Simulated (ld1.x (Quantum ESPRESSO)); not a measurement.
**Tl (Z = 81): ultrasoft pseudisation with PBE, fully relativistic reference atom.**

thallium, ultrasoft, made with ld1.x (Quantum ESPRESSO) 7.5 (PBE, fully relativistic). Core [Xe] 4f14 5d10, reference 6s2 6p1. Waves: 6s (bound): rcut 1.70, rcutus 2.35 bohr; 6s channel at 0.05 Ry: rcut 1.70, rcutus 2.35 bohr; 6p (bound): rcut 2.85, rcutus 3.15 bohr; 6p channel at 0.25 Ry: rcut 2.85, rcutus 3.15 bohr; 6d channel at 0.2 Ry: rcut 2.25, rcutus 2.55 bohr. Local part: all-electron potential smoothed inside 1.95 bohr (lloc = -1). Core correction: none. Augmentation charge: PSQ, radius 1.55 bohr.

Open shells are filled in proportion to 2j + 1 (rel_dist='average').

(1) Does the generator finish with these settings?

Answers

(1) No. ld1.x (Quantum ESPRESSO) 7.5 stopped with "chargeps: negative rho": the spherical valence density built from the smooth waves and the augmentation charge turned negative at some radius.

Cost: the calculation behind this lasted 0.2 s of wall time on one thread (processor not recorded).
